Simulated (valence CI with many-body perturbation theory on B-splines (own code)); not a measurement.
**E1 line list for Db²⁴⁺**

Level of theory: configuration interaction combined with many-body perturbation theory (CI+MBPT): three valence electrons over a frozen Dirac-Fock core [Xe] 4f14 5d10, radial functions for each j: 8 s, 8 p, 9 d, 9 f, 6 g, 3 h, 2 i, with the one-electron correlation potential Σ1 (screened to all orders), the two-electron term Σ2, the three-electron term Σ3, Breit, model QED; selected single and double excitations, second order for the rest (own B-spline code, finite nucleus).

No measured levels were compared; by estimate terms of the open shell hold to a few per cent of their energy, and close levels can change places; configurations with another count of f electrons can be misplaced by thousands of cm⁻¹. Core correlation moves these levels by up to 13000 cm⁻¹, and in measured spectra 5 to 20 % of such shifts remained as error; rates that hang on mixing are uncertain with them. The start configuration was taken from a lighter ion of the sequence.

Lines 51 to 100 of 225 in falling wavelength, among levels below 29.630 eV, chosen from the strongest by gf and those to the six lowest levels. Wavelengths and rates use the calculated energies, so an error of 2000 cm⁻¹ moves a line at 1729 Å by 3.5 % and its rate by three times that or more. Electric multipoles are in the length gauge, E1 and E2 with the static RPA response of the core. Weak lines are less certain than strong ones. Lines between different terms over intervals too small for the method are left out, as are lines whose strength nearly cancels. The highest levels of a list are the least certain.

Levels are named by their leading jj configuration (3d3/2^4 stands for four electrons in 3d with j = 3/2), which in mixed levels can hold well under half, so a name can repeat and another be missing. Letters in brackets count levels of one name in rising energy.

```tsv
λ vac (Å)	Upper	Lower	A (s⁻¹)	S (a.u.)
1729	(5f5/2 5f7/2^2) J=11/2 [a]	(5f7/2^2 6s) J=13/2	2.36e+04	7.23e-04
1728	(5f5/2^2 5f7/2) J=15/2	(5f5/2 5f7/2 6s) J=13/2	4.83e+03	1.97e-04
1711	(5f5/2^3) J=3/2	(5f5/2^2 6s) J=5/2	1.94e+05	1.92e-03
1697	(5f5/2^2 5f7/2) J=3/2 [b]	(5f5/2 5f7/2 6s) J=5/2 [b]	3.86e+04	3.73e-04
1694	(5f5/2^2 5f7/2) J=3/2 [b]	(5f5/2 5f7/2 6s) J=3/2 [a]	3.39e+04	3.25e-04
1690	(5f5/2^2 5f7/2) J=5/2 [b]	(5f5/2 5f7/2 6s) J=5/2 [b]	4.49e+04	6.41e-04
1688	(5f5/2^2 5f7/2) J=5/2 [b]	(5f5/2 5f7/2 6s) J=3/2 [a]	4.71e+04	6.71e-04
1667	(5f5/2 5f7/2 6s) J=5/2 [b]	(5f7/2 6s^2) J=7/2	1.25e+04	1.72e-04
1629	(5f5/2 5f7/2^2) J=9/2 [b]	(5f7/2^2 6s) J=11/2	1.25e+04	2.66e-04
1555	(5f5/2 5f7/2^2) J=13/2 [a]	(5f5/2 5f7/2 6s) J=11/2 [b]	2.00e+04	5.20e-04
1555	(5f5/2 5f7/2^2) J=11/2 [b]	(5f7/2^2 6s) J=11/2	8.48e+03	1.89e-04
1554	(5f5/2^2 5f7/2) J=5/2 [a]	(5f5/2 5f7/2 6s) J=7/2 [a]	3.32e+04	3.69e-04
1553	(5f5/2 5f7/2^2) J=3/2 [a]	(5f5/2 5f7/2 6s) J=1/2	1.45e+05	1.07e-03
1547	(5f5/2^3) J=3/2	(5f5/2^2 6s) J=3/2	8.24e+04	6.02e-04
1519	(5f5/2 5f7/2^2) J=5/2 [b]	(5f7/2^2 6s) J=5/2	5.00e+04	5.19e-04
1507	(5f5/2^2 5f7/2) J=7/2 [a]	(5f5/2 5f7/2 6s) J=7/2 [a]	2.87e+04	3.87e-04
1496	(5f5/2^2 5f7/2) J=11/2 [b]	(5f5/2 5f7/2 6s) J=13/2	1.27e+05	2.52e-03
1475	(5f5/2^2 5f7/2) J=13/2	(5f5/2 5f7/2 6s) J=11/2 [a]	4.35e+03	9.63e-05
1466	(5f5/2 5f7/2^2) J=13/2 [b]	(5f7/2^2 6s) J=11/2	1.24e+05	2.69e-03
1389	(5f5/2^2 5f7/2) J=5/2 [b]	(5f5/2 5f7/2 6s) J=7/2 [b]	4.65e+04	3.69e-04
1387	(5f5/2 5f7/2^2) J=11/2 [b]	(5f7/2^2 6s) J=13/2	8.99e+03	1.42e-04
1377	(5f5/2 5f7/2^2) J=7/2 [b]	(5f7/2^2 6s) J=9/2	1.64e+04	1.69e-04
1371	(5f5/2^3) J=5/2	(5f5/2^2 6s) J=5/2	7.46e+03	5.69e-05
1350	(5f5/2 5f7/2^2) J=3/2 [a]	(5f5/2 5f7/2 6s) J=3/2 [b]	8.54e+04	4.15e-04
1344	(5f5/2 5f7/2^2) J=13/2 [a]	(5f5/2 5f7/2 6s) J=13/2	5.51e+03	9.25e-05
1316	(5f5/2 5f7/2^2) J=13/2 [b]	(5f7/2^2 6s) J=13/2	1.39e+05	2.19e-03
1309	(5f5/2^2 5f7/2) J=11/2 [b]	(5f5/2 5f7/2 6s) J=9/2 [b]	5.44e+04	7.23e-04
1307	(5f5/2^2 5f7/2) J=7/2 [b]	(5f5/2 5f7/2 6s) J=9/2 [a]	1.04e+04	9.21e-05
1301	(5f5/2 5f7/2^2) J=1/2	(5f5/2 5f7/2 6s) J=1/2	8.63e+04	1.88e-04
1285	(5f5/2 5f7/2 6s) J=7/2 [a]	(5f5/2 6s^2) J=5/2	1.65e+04	1.39e-04
1264	(5f5/2^3) J=5/2	(5f5/2^2 6s) J=3/2	8.06e+04	4.82e-04
1253	(5f5/2 5f7/2^2) J=7/2 [a]	(5f5/2 5f7/2 6s) J=5/2 [b]	1.91e+04	1.49e-04
1235	(5f7/2^2 6s) J=9/2	(5f7/2 6s^2) J=7/2	1.05e+05	9.76e-04
1234	(5f5/2 5f7/2^2) J=5/2 [a]	(5f5/2 5f7/2 6s) J=3/2 [b]	2.82e+04	1.57e-04
1233	(5f5/2^2 5f7/2) J=9/2 [b]	(5f5/2 5f7/2 6s) J=9/2 [b]	4.60e+04	4.25e-04
1223	(5f7/2^3) J=3/2	(5f7/2^2 6s) J=3/2	4.01e+05	1.45e-03
1206	(5f5/2^2 5f7/2) J=11/2 [a]	(5f5/2^2 6s) J=9/2	2.00e+03	2.08e-05
1199	(5f5/2^2 5f7/2) J=5/2 [b]	(5f5/2 5f7/2 6s) J=7/2 [a]	1.06e+05	5.42e-04
1198	(5f5/2 5f7/2^2) J=3/2 [b]	(5f5/2 5f7/2 6s) J=1/2	9.90e+04	3.36e-04
1173	(5f5/2 5f7/2^2) J=7/2 [d]	(5f7/2^2 6s) J=5/2	1.35e+04	8.57e-05
1172	(5f5/2^2 5f7/2) J=11/2 [b]	(5f5/2 5f7/2 6s) J=9/2 [a]	1.30e+05	1.24e-03
1157	(5f7/2^3) J=9/2	(5f7/2^2 6s) J=7/2	4.93e+05	3.77e-03
1156	(5f5/2 5f7/2^2) J=1/2	(5f5/2 5f7/2 6s) J=3/2 [b]	1.53e+05	2.33e-04
1153	(5f5/2 5f7/2 6s) J=5/2 [a]	(5f5/2 6s^2) J=5/2	7.24e+04	3.29e-04
1130	(5f5/2^2 5f7/2) J=9/2 [b]	(5f5/2 5f7/2 6s) J=7/2 [a]	1.85e+04	1.32e-04
1127	(5f5/2^2 5f7/2) J=11/2 [b]	(5f5/2 5f7/2 6s) J=11/2 [a]	6.06e+04	5.14e-04
1120	(5f5/2 5f7/2 6s) J=7/2 [b]	(5f5/2 6s^2) J=5/2	4.18e+04	2.32e-04
1111	(5f5/2^2 5f7/2) J=9/2 [b]	(5f5/2 5f7/2 6s) J=9/2 [a]	2.39e+04	1.62e-04
1108	(5f5/2 5f7/2^2) J=9/2 [a]	(5f5/2 5f7/2 6s) J=7/2 [b]	1.23e+04	8.27e-05
1105	(5f5/2 5f7/2^2) J=9/2 [b]	(5f5/2 5f7/2 6s) J=11/2 [b]	1.71e+04	1.14e-04
```

Run time: the run behind this took 2.9 min (wall time) on one thread of Arm Neoverse V1. The host was shared, so the time is rough.
